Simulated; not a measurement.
Reaction (isomerisation): `C[SiH](I)C=N` → `N/C=C\[SiH2]I`

Program: an electronic-structure code. Geometries: PBE0-D4/def2-TZVP. ΔE: electronic, gas phase. CCSD(T)/CBS adds triple-zeta CCSD(T) − MP2 to the extrapolated MP2 energy (def2 sets, frozen cores). def2 core potentials past Kr. For I outer-core shells are correlated without core-valence functions, which leaves a few kJ/mol of doubt a bond. Each species was taken in one conformer, which may not be the lowest.

```
        species  CCSD(T)/CBS(def2) energy (Eh)
 `C[SiH](I)C=N`                     -720.96820
`N/C=C\[SiH2]I`                     -720.96413
```

Work out ΔE.

ΔE = (-720.96413) − (-720.96820) = 0.00407 Eh = +10.7 kJ/mol.

Largest T1 diagnostic among the species: 0.011.

Wall time of a run on species here: PBE0-D4/def2-TZVP vibrational analysis, 2.9 min. It ran on 4 threads of Intel Xeon at 2.8 GHz. Shared host; development build.
